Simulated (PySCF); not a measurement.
Ga(H)2(Me)(NH3) (CH8GaN), SMILES N.[CH3][GaH2] (of its parts, which are bonded in the computed structure), neutral, multiplicity 1. Atoms are numbered in the order given.

```xyz
11

Ga    -0.4832     0.1329     0.0000
H     -1.2659    -0.1221     1.3595
H     -1.2659    -0.1221    -1.3595
C      1.0031     1.4725     0.0000
H      0.5913     2.4956     0.0000
H      1.6429     1.3823    -0.8942
H      1.6429     1.3823     0.8942
N      0.7018    -1.7038     0.0000
H      1.3020    -1.7575    -0.8251
H      0.0997    -2.5291     0.0000
H      1.3020    -1.7575     0.8251
```

Geometry optimised at B3LYP-D3(BJ)/def2-SVP. The structure was generated by enumeration; whether it is a known compound was not checked.

Calculation: PySCF with HF/pcSseg-1.

GIAO shieldings, no solvent; atoms alike by connectivity are averaged. δ = σ(ref) − σ: ¹H against TMS (σ = 31.99 ppm); ¹³C against TMS (σ = 192.6 ppm); ¹⁵N against NH3 (σ = 267.3 ppm), references at their B3LYP-D3(BJ)/def2-TZVP geometries, non-relativistic.

Computed chemical shifts:
```
nucleus         atoms  count  δ (ppm)
-------  ------------  -----  -------
¹H             H2, H3      2     4.26
¹H       H9, H10, H11      3     2.08
¹H         H5, H6, H7      3    -0.17
¹³C                C4      1     -8.5
¹⁵N                N8      1     22.8
```
